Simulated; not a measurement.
HF2 (SMILES F.[F-]), charge -1, singlet, geometry from GFN2-xTB (a gas-phase anion, which may not be bound at this level); WB97X/def2-SVP.

The program was given this input:
Input:
```yaml
crystal:
  periodic: [false, false, false]
  atoms:
    - {symbol: F, position_ang: [-0.00000000, -0.00000000, -1.14069843]}
    - {symbol: H, position_ang: [0.00000000, 0.00000000, 0.00000000]}
    - {symbol: F, position_ang: [0.00000000, 0.00000000, 1.14069843]}
basis:
  gaussian:
    orbitals: def2-SVP
hamiltonian:
  xc: {name: wB97X}
total_charge: -1
```

It wrote (shortened):

```
Functional definition: wB97X
311 factors; integrals over basis functions are off by at most 1.3e-3 eV
64 factors; integrals over basis functions are off by at most 5.1e-5 eV
mean field evaluation 1: about -5444.8367 eV, gradient 1.3e1 eV
mean field evaluation 2: about -5445.0600 eV, gradient 6.9e0 eV
mean field evaluation 4: about -5445.1210 eV, gradient 2.0e-1 eV
mean field evaluation 8: about -5445.1193 eV, gradient 2.5e-3 eV
mean field -5445.11931947 eV, -200.1044441559 hartree, gradient 8.1e-6 eV, S^2 0.000000; 0 other end points of the search recorded, 0 dependent functions left out
reference -5445.11931145 eV, -200.1044438614 hartree; 10, 10 occupied and 23, 23 virtual orbitals, 311 factors
Total energy: -5445.11931145 eV, -200.1044438614 hartree
```
